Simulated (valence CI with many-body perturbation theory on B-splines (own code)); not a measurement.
# Md⁵⁰⁺: E2, M1 decay

Computed by valence CI with perturbative core correlation (CI+MBPT): five valence electrons over a frozen Dirac-Fock core [Kr] 4d10, radial functions for each j: 7 s, 7 p, 7 d, 7 f, 4 g, 2 h, with the one-electron correlation potential Σ1 (screened to all orders), the two-electron term Σ2, the three-electron term Σ3, Breit, model QED; selected single and double excitations, second order for the rest (own B-spline code, finite nucleus).

No measured spectrum was set against this ion. As an estimate, large intervals hold to a few tenths of a per cent, small ones and those within an open d or f shell to about a per cent. Among the levels kept, up to 520 cm⁻¹ of a level comes from second order outside the variational space, and about a tenth of that is noise between levels of different J, which matters for small intervals. Only levels of the ground parity were solved; by the run's estimate the other parity begins above the list, which can be wrong where configurations are misplaced.

Lines 51 to 100 of 120 in falling wavelength, among levels below 491940 cm⁻¹, chosen from the decays that carry over 1 % of a level's rate. Wavelengths and rates use the calculated energies. Electric multipoles are in the length gauge, E1 and E2 with the static RPA response of the core. Weak lines are less certain than strong ones. Lines between different terms over intervals too small for the method are left out, as are lines whose strength nearly cancels. Where a level lies close to another of its J and parity, the split of strength between their lines is uncertain. Branching is blank where the lifetime is uncertain.

Levels are named by their leading jj configuration (3d3/2^4 stands for four electrons in 3d with j = 3/2), which in mixed levels can hold well under half, so a name can repeat and another be missing. Letters in brackets count levels of one name in rising energy.

```
λ vac (nm)                         Upper                       Lower  Type   A (s⁻¹)  Branch %
     67.62  (4f5/2^3 4f7/2^2) J=13/2 [a]      (4f5/2^4 4f7/2) J=13/2    M1  7.64e+04      63.0
     67.23   (4f5/2^3 4f7/2^2) J=9/2 [c]   (4f5/2^4 4f7/2) J=9/2 [b]    M1  1.23e+03       1.6
     65.10  (4f5/2^3 4f7/2^2) J=13/2 [a]  (4f5/2^4 4f7/2) J=11/2 [a]    M1  4.25e+04      35.1
     64.35   (4f5/2^3 4f7/2^2) J=5/2 [c]   (4f5/2^4 4f7/2) J=5/2 [b]    M1  8.38e+03      12.4
     64.33  (4f5/2^3 4f7/2^2) J=11/2 [b]   (4f5/2^4 4f7/2) J=9/2 [b]    M1  8.17e+03          
     64.10   (4f5/2^3 4f7/2^2) J=5/2 [b]   (4f5/2^4 4f7/2) J=7/2 [b]    M1  2.54e+04      13.2
     63.63     (4f5/2^4 4f7/2) J=7/2 [a]             (4f5/2^5) J=5/2    M1  1.52e+05     100.0
     63.01   (4f5/2^3 4f7/2^2) J=7/2 [b]   (4f5/2^4 4f7/2) J=7/2 [b]    M1  1.89e+04      19.1
     62.53  (4f5/2^3 4f7/2^2) J=11/2 [a]   (4f5/2^4 4f7/2) J=9/2 [a]    M1  8.99e+04      61.2
     61.80  (4f5/2^3 4f7/2^2) J=15/2 [a]      (4f5/2^4 4f7/2) J=15/2    M1  1.20e+05      88.8
     61.44   (4f5/2^3 4f7/2^2) J=9/2 [b]   (4f5/2^4 4f7/2) J=7/2 [b]    M1  3.51e+04      30.1
     58.95     (4f5/2^4 4f7/2) J=5/2 [a]             (4f5/2^5) J=5/2    M1  1.31e+05     100.0
     58.60  (4f5/2^3 4f7/2^2) J=11/2 [c]   (4f5/2^4 4f7/2) J=9/2 [b]    M1  2.87e+04          
     58.13   (4f5/2^3 4f7/2^2) J=9/2 [c]   (4f5/2^4 4f7/2) J=7/2 [b]    M1  4.81e+04      60.9
     57.76   (4f5/2^3 4f7/2^2) J=3/2 [a]       (4f5/2^4 4f7/2) J=1/2    M1  1.20e+05      56.9
     56.43     (4f5/2^4 4f7/2) J=3/2 [a]             (4f5/2^5) J=5/2    M1  7.98e+04     100.0
     56.21   (4f5/2^3 4f7/2^2) J=5/2 [a]   (4f5/2^4 4f7/2) J=3/2 [a]    M1  8.49e+04      26.2
     56.09       (4f5/2^3 4f7/2^2) J=1/2       (4f5/2^4 4f7/2) J=1/2    M1  3.28e+04      15.2
     55.99  (4f5/2^3 4f7/2^2) J=17/2 [a]      (4f5/2^4 4f7/2) J=15/2    M1  1.01e+05     100.0
     55.82     (4f5/2^4 4f7/2) J=7/2 [c]   (4f5/2^4 4f7/2) J=9/2 [a]    M1  1.60e+04      50.7
     55.33   (4f5/2^3 4f7/2^2) J=9/2 [b]  (4f5/2^4 4f7/2) J=11/2 [a]    M1  1.23e+03       1.1
     55.21  (4f5/2^3 4f7/2^2) J=15/2 [b]      (4f5/2^4 4f7/2) J=13/2    M1  6.63e+04      99.2
     53.91   (4f5/2^3 4f7/2^2) J=5/2 [a]   (4f5/2^4 4f7/2) J=5/2 [a]    M1  1.35e+05      41.5
     52.75   (4f5/2^3 4f7/2^2) J=3/2 [a]   (4f5/2^4 4f7/2) J=3/2 [a]    M1  7.06e+04      33.6
     52.71   (4f5/2^3 4f7/2^2) J=7/2 [b]   (4f5/2^4 4f7/2) J=9/2 [a]    M1  7.14e+04      72.1
     52.64   (4f5/2^3 4f7/2^2) J=9/2 [c]  (4f5/2^4 4f7/2) J=11/2 [a]    M1  1.72e+04      21.8
     52.61   (4f5/2^3 4f7/2^2) J=9/2 [a]   (4f5/2^4 4f7/2) J=7/2 [a]    M1  2.65e+05      91.2
     52.36  (4f5/2^3 4f7/2^2) J=11/2 [b]      (4f5/2^4 4f7/2) J=13/2    M1  7.03e+03          
     51.93  (4f5/2^3 4f7/2^2) J=13/2 [b]      (4f5/2^4 4f7/2) J=13/2    M1  1.28e+04      18.0
     51.64         (4f5/2^4 4f7/2) J=1/2             (4f5/2^5) J=5/2    E2  1.25e+01       5.5
     51.61   (4f5/2^3 4f7/2^2) J=9/2 [b]   (4f5/2^4 4f7/2) J=9/2 [a]    M1  2.95e+04      25.3
     51.50   (4f5/2^3 4f7/2^2) J=9/2 [d]   (4f5/2^4 4f7/2) J=7/2 [b]    M1  9.54e+03       7.4
     51.35       (4f5/2^3 4f7/2^2) J=1/2   (4f5/2^4 4f7/2) J=3/2 [a]    M1  1.83e+05      84.8
     50.87   (4f5/2^3 4f7/2^2) J=5/2 [c]   (4f5/2^4 4f7/2) J=7/2 [b]    M1  1.88e+04      27.9
     50.84  (4f5/2^3 4f7/2^2) J=11/2 [b]  (4f5/2^4 4f7/2) J=11/2 [a]    M1  2.66e+04          
     50.72   (4f5/2^3 4f7/2^2) J=3/2 [a]   (4f5/2^4 4f7/2) J=5/2 [a]    M1  1.70e+04       8.1
     50.69  (4f5/2^3 4f7/2^2) J=13/2 [c]      (4f5/2^4 4f7/2) J=13/2    M1  3.21e+03       5.9
     50.52   (4f5/2^3 4f7/2^2) J=5/2 [a]   (4f5/2^4 4f7/2) J=7/2 [a]    M1  1.03e+05      31.8
     50.43  (4f5/2^3 4f7/2^2) J=13/2 [b]  (4f5/2^4 4f7/2) J=11/2 [a]    M1  9.41e+03      13.2
     49.93   (4f5/2^3 4f7/2^2) J=7/2 [a]   (4f5/2^4 4f7/2) J=5/2 [a]    M1  1.55e+05      66.0
     49.27  (4f5/2^3 4f7/2^2) J=13/2 [c]  (4f5/2^4 4f7/2) J=11/2 [a]    M1  3.47e+04      64.3
     49.26   (4f5/2^3 4f7/2^2) J=9/2 [c]   (4f5/2^4 4f7/2) J=9/2 [a]    M1  6.38e+03       8.1
     47.68  (4f5/2^3 4f7/2^2) J=11/2 [b]   (4f5/2^4 4f7/2) J=9/2 [a]    M1  6.89e+03          
     47.19  (4f5/2^3 4f7/2^2) J=11/2 [c]  (4f5/2^4 4f7/2) J=11/2 [a]    M1  1.22e+04          
     47.14   (4f5/2^3 4f7/2^2) J=9/2 [d]  (4f5/2^4 4f7/2) J=11/2 [a]    M1  5.80e+04      45.1
     47.00   (4f5/2^3 4f7/2^2) J=7/2 [a]   (4f5/2^4 4f7/2) J=7/2 [a]    M1  5.26e+04      22.3
     46.42  (4f5/2^3 4f7/2^2) J=17/2 [b]      (4f5/2^4 4f7/2) J=15/2    M1  8.67e+01      70.8
     46.07  (4f5/2^3 4f7/2^2) J=13/2 [b]      (4f5/2^4 4f7/2) J=15/2    M1  4.83e+04      67.8
     46.06     (4f5/2^4 4f7/2) J=7/2 [c]   (4f5/2^4 4f7/2) J=5/2 [a]    M1  1.06e+03       3.4
     46.00   (4f5/2^3 4f7/2^2) J=5/2 [b]   (4f5/2^4 4f7/2) J=3/2 [a]    M1  4.69e+04      24.3
```

Timing: the run behind this needed 7.5 min on one thread of AMD EPYC 9R14 (Zen 4). The host was shared with other jobs, which can slow a run.
